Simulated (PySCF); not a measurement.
pyrimidine (C₄H₄N₂), SMILES n1cccnc1. Heavy atoms are numbered as in [cH:1]1[cH:2][n:3][cH:4][n:5][cH:6]1. Hydrogens are named by the atom that carries them.

Geometry optimised at PBE0-D3(BJ)/def2-SVP.

Method: PySCF with r2SCAN/def2-TZVP.

ESP charges are fitted to the potential on shells at 1.4 to 2.0 van der Waals radii. Atomic charges (e), one atom of each kind:

| atom | IAO | ESP fit | meta-Löwdin |
|---|---|---|---|
| C1 (CH) | -0.21 | -0.91 | -0.17 |
| C2 (CH) | 0.02 | 0.75 | 0.03 |
| N3 | -0.30 | -0.86 | -0.27 |
| C4 (CH) | 0.12 | 0.87 | 0.12 |
| H on C1 | 0.16 | 0.26 | 0.13 |
| H on C2 | 0.16 | 0.00 | 0.13 |
| H on C4 | 0.16 | -0.02 | 0.13 |

Computed Mayer and Wiberg (Löwdin basis) orders of the bonds:
```csv
bond,Mayer,Wiberg
C1–C2,1.40,1.60
C2–N3,1.46,1.79
N3–C4,1.44,1.81
C4–N5,1.44,1.81
C1–C6,1.40,1.60
N5–C6,1.46,1.79
```
